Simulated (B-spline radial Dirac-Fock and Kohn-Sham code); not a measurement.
Level of theory: Dirac-Fock (average of configuration) total-energy differences with a finite nucleus, the Breit interaction including its frequency dependence, and self-energy and vacuum-polarisation corrections; a B-spline atomic structure program. Free atoms and ions in their tabulated ground configurations, energies from the vacuum level.

Q: Order these levels by binding energy, lowest first.
A. Hs⁺ 6p1/2
B. Cf²⁺ 5d5/2
C. Ir³⁺ 4f5/2
D. As⁴⁺ 3p3/2
E. Br⁶⁺ 3d3/2
F. Re⁵⁺ 5p1/2

A: A (89.91 eV), C (106.7 eV), F (122.7 eV), B (148.1 eV), E (171.4 eV), D (205.2 eV).

Values without a named source are computed, but for edge energies of neutral atoms, which are taken from tables.
